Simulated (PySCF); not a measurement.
## Deuteron quadrupole couplings in `Cc1cccc(F)c1`

C7H7F.
Structure used (PBE0-D3(BJ)/def2-TZVP), in Å, numbered top down from 1:
```xyz
15
C7H7F angstrom
C      2.2034   -0.0222   -0.3055
C      0.7176   -0.0195   -0.1118
C      0.0376   -1.1906    0.2151
C     -1.3330   -1.1827    0.4188
C     -2.0602   -0.0072    0.3004
C     -1.3746    1.1446   -0.0266
F     -2.0544    2.2931   -0.1510
C     -0.0091    1.1598   -0.2343
H      2.5271   -0.9028   -0.8641
H      2.7201   -0.0406    0.6587
H      2.5375    0.8659   -0.8432
H      0.5901   -2.1191    0.3087
H     -1.8455   -2.1034    0.6727
H     -3.1316    0.0252    0.4515
H      0.4767    2.0941   -0.4907
```

Level: PBE0/pcSseg-2 (PySCF, non-relativistic); Q(2H) = 0.00286 b; rigid geometry, the same for H and D, with no vibrational averaging.

**Question.** Give the electric field gradient Vzz (the principal value of largest size), its asymmetry and the 2H coupling at each hydrogen.

**Answer.** 
```csv
atom,bonded to,bond length (Å),Vzz (au),η,χzz (kHz)
H9,C1,1.092,0.2853,0.03,192
H10,C1,1.094,0.2832,0.02,190
H11,C1,1.091,0.2864,0.04,192
H12,C3,1.085,0.2952,0.08,198
H13,C4,1.084,0.2953,0.06,198
H14,C5,1.082,0.2977,0.07,200
H15,C8,1.084,0.2951,0.08,198
```

**Question.** How does χzz go with the bond length over the 7 C–H bonds?

**Answer.** A straight-line fit has a slope of -8.5 kHz for each 0.01 Å, with a correlation coefficient of -1.00, over lengths from 1.082 to 1.094 Å. The longer bonds have the smaller couplings here.

Isolated species at its PBE0-D3(BJ)/def2-TZVP geometry, gas phase.

The PBE0/pcSseg-2 NMR shielding run behind this (15 atoms in its input) needed 46 s (wall time) on 2 threads of Intel Xeon 6975P-C, with a peak memory of 2.6 GiB. The host was shared with other jobs, which can slow a run.
